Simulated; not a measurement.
Input:

Input:
```yaml
crystal:
  periodic: [false, false, false]
  atoms:
    - {symbol: S, position_ang: [-0.04999147, -0.01908382, -0.41466625]}
    - {symbol: C, position_ang: [-0.07168400, -0.01278042, 1.22690343]}
    - {symbol: H, position_ang: [1.22996749, 0.38202373, -0.72676059]}
basis:
  gaussian:
    orbitals: def2-TZVP
hamiltonian:
  xc: {name: r2SCAN}
magnetization: {spin_polarized: true, initial_magnetization: 1}
relax: {f_tol: 0.003, max_steps: 100}
```

Q: Predict the final energy.

A: -436.72010 Eh (r2SCAN/def2-TZVP). The basis has 74 functions.
